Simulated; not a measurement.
Reactions of C₂H₄F₂OSi, SMILES `C[Si](F)(F)C=O`.

Computed with an electronic-structure code on PBE0-D4/def2-TZVP structures; ΔE is electronic, products minus reactants. CBS: MP2 limit from def2 TZ/QZ plus the TZ coupled-cluster correction, frozen cores. This one scheme is used for every species, atoms too. Functionals use def2-TZVPP. Open shells (•) are unrestricted, without spin–orbit coupling. Spin–orbit coupling would lower the free atoms: a little for C, F, O, Si. def2 core potentials past Kr. For Ga, Ge, Sn outer-core shells are correlated without core-valence functions, so the limit isn't a true one: a few kJ/mol of doubt a bond, and 10 to 20 or more in all where bonds break to atoms. Scalar relativity is left out up to krypton. One conformer a species, not always the lowest.

```
                                                            reaction  B2PLYP (kJ/mol)  MP2/CBS(def2) (kJ/mol)  HF/CBS(def2) (kJ/mol)  CCSD(T)/CBS(def2) (kJ/mol)
   `C[Si](F)(F)C=O` + `C=[N][SnH3]` → `C[Si](F)(F)[SnH3]` + `C=NC=O`              -49                     -46                    -44                         -46
                    `C[Si](F)(F)C=O` → 2 C• + 2 F• + 4 H• + O• + Si•             4174                    4351                   3083                        4224
`C[Si](F)(F)C=O` + `[F][GaH][F]` → `C[Si](F)(F)F` + `O=[CH][GaH][F]`              -68                     -68                    -70                         -70
                                `C[Si](F)(F)C=O` → `O=CF` + `C[Si]F`              315                     345                    324                         330
                     `C[Si](F)(F)C=O` + H–F → `C[Si](F)(F)F` + `C=O`             -186                    -181                   -209                        -179
                    `C[Si](F)(F)C=O` + HCl → `C[Si](F)(F)Cl` + `C=O`             -127                    -134                   -138                        -127
    `C[Si](F)(F)C=O` + `[OH][AlH2]` → `C[Si](F)(F)[O][AlH2]` + `C=O`             -168                    -170                   -196                        -168
     `C[Si](F)(F)C=O` + `[OH][GeH3]` → `O=C[O][GeH3]` + `C[SiH](F)F`              -78                     -73                    -81                         -70
                                `C[Si](F)(F)C=O` → `F[Si]F` + `CC=O`              133                     156                    134                         145
               `C[Si](F)(F)C=O` + SiH₄ → `O=C[Si](F)(F)[SiH3]` + CH₄               19                      23                     28                          19
```

Largest T1 diagnostic: 0.016, for `C=NC=O`.

Wall times of runs on species here (2 to 11 atoms): PBE0-D4/def2-TZVPP single point (23 runs), 0.15 to 5.5 s each on 2 to 4 threads; CCSD(T)/def2-TZVPP single point (23 runs), 0.25 s to 4.7 min each on 2 to 4 threads, plus one NVIDIA H100 GPU for 2 of the runs; PBE0-D4/def2-TZVP relaxation (23 runs), 0.65 to 85 s each on 2 to 4 threads, plus one NVIDIA H100 GPU for one of the runs; PBE0-D4/def2-TZVP vibrational analysis (19 runs), 1.2 s to 2.1 min each on 2 to 4 threads. They ran on various AMD EPYC, Arm Neoverse and Intel Xeon processors (where recorded). Some hosts and some GPUs were shared, and the program was a development build.
